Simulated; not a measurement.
Kinetic energies: the exact non-interacting value of the Kohn-Sham orbitals and orbital-free approximations, as 100 (|E| - |E exact|)/|E exact|, negative where the magnitude is too small. Species: Be2+ [He]; Te+ [Kr] 4d10 5s2 5p3; Lu+ [Xe] 4f14 6s2; Yb+ [Xe] 4f14 6s1; He+ 1s1. All-electron calculation, non-relativistic Kohn-Sham, exchange-only LDA, spin-polarised, spherical densities, point nucleus. Program: a radial shooting solver on a logarithmic mesh with Libxc functionals. Every spin shell is full or empty, so the densities are truly spherical. Functionals are evaluated on that one density, not self-consistently.

| functional | Be2+ | Te+ | Lu+ | Yb+ | He+ |
|---|---|---|---|---|---|
| exact (hartree) | 13.2943 | 6603.40 | 13840.8 | 13380.7 | 1.91259 |
| Thomas-Fermi | -9.46 | -5.24 | -4.86 | -4.89 | -8.64 |
| TF + vW | +90.54 | +35.76 | +32.01 | +32.17 | +91.36 |
| TF + vW/5 | +10.54 | +2.96 | +2.51 | +2.52 | +11.36 |
| LC94 | +1.23 | +0.06 | -0.05 | -0.06 | +1.99 |
| APBEK | +1.11 | +0.11 | -0.02 | -0.02 | +1.85 |
| revAPBEK | +2.00 | +0.29 | +0.13 | +0.12 | +2.74 |
| Perdew 92 | +1.67 | -0.67 | -0.76 | -0.77 | +2.49 |
| PG1 | +53.61 | +14.81 | +12.94 | +13.00 | +54.82 |

Run times: 5 timed runs behind this took 0.06 to 0.34 s of wall time each (median 0.25 s), on one thread (processor not recorded).
